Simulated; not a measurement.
# Energy profile

The step: CH₆F₂Si₂ ([CH3][Si]([F])([F])[SiH3]) + H₂O + H₂O → CH₄F₂OSi ([CH3][Si]([OH])([F])[F]) + SiH₄ + H₂O; bonds formed: Si1–O7, Si2–H8, H6–O9; bonds broken: Si1–Si2, H6–O7, H8–O9 (atoms numbered as in the saddle structure below).

| atom | x (Å) | y (Å) | z (Å) |
| --- | --- | --- | --- |
| Si1 | -0.4291 | 0.5842 | 0.0554 |
| Si2 | 1.5842 | -0.3854 | -1.2104 |
| F3 | -1.9487 | 0.2826 | -0.4369 |
| F4 | -0.0752 | 1.6700 | -1.1357 |
| C5 | -0.3026 | 1.7921 | 1.4696 |
| H6 | -0.7835 | -1.9327 | 0.1070 |
| O7 | -0.3229 | -0.8816 | 1.0619 |
| H8 | -0.0869 | -1.2976 | -1.1267 |
| O9 | -0.8250 | -2.2131 | -0.8929 |
| H10 | 2.2330 | -1.7187 | -1.0344 |
| H11 | 2.3060 | 0.5345 | -0.2805 |
| H12 | 1.7775 | 0.0845 | -2.6030 |
| H13 | -0.8772 | 1.4834 | 2.3470 |
| H14 | -0.6464 | 2.7782 | 1.1553 |
| H15 | 0.7423 | 1.8902 | 1.7778 |
| H16 | -0.6545 | -0.7558 | 1.9551 |
| H17 | -1.6911 | -1.9152 | -1.2084 |

Electronic energies by CCSD(T) at an estimated basis limit (MP2 extrapolated from triple and quadruple zeta, plus CCSD(T) − MP2 in triple zeta), on PBE0-D4/def2-TZVP structures; CH$_{10}$F$_{2}$O$_{2}$Si$_{2}$, closed shell; no counterpoise correction. Program: an electronic-structure code. Basis: def2-TZVPP and def2-QZVPP. Cores are frozen in the correlated methods. Extrapolation: Hartree–Fock as exp(−7.88 √X), correlation as X^−2.97.

**Question.** Give the profile in kJ/mol, counted from the separated reactants. (Judge from chemistry; the value comes from the calculation.)

**Answer.** Computed:
```csv
point,kJ/mol
"separated: CH$_{6}$F$_{2}$Si$_{2}$ (linked as [CH3][Si]([F])([F])[SiH3]; Si1, Si2, F3, F4, C5, H10, H11, H12, H13, H14, H15; singlet) + H$_{2}$O (H6, O7, H16; singlet) + H$_{2}$O (H8, O9, H17; singlet)",0.0
start structure,-55.3
saddle,142.9
end structure,-161.1
"separated: CH$_{4}$F$_{2}$OSi (linked as [CH3][Si]([OH])([F])[F]; Si1, F3, F4, C5, O7, H13, H14, H15, H16; singlet) + SiH$_{4}$ (Si2, H8, H10, H11, H12; singlet) + H$_{2}$O (H6, O9, H17; singlet)",-134.6
```

No T1 diagnostic of these runs exceeds 0.013.

For scale, one of the runs: CCSD(T)/def2-TZVPP, 379 basis functions, launched by `dft run in.yaml --threads 4 --pin off --events-out ev --progress --plain --max-ram 46080MiB --backend cuda --devices 0, --max-vram 37GiB`. The run took 17 s on 4 CPU threads of an AMD EPYC 7R13 and a share of one NVIDIA H100 (shared host), with 0.91 GiB of host memory at its peak.
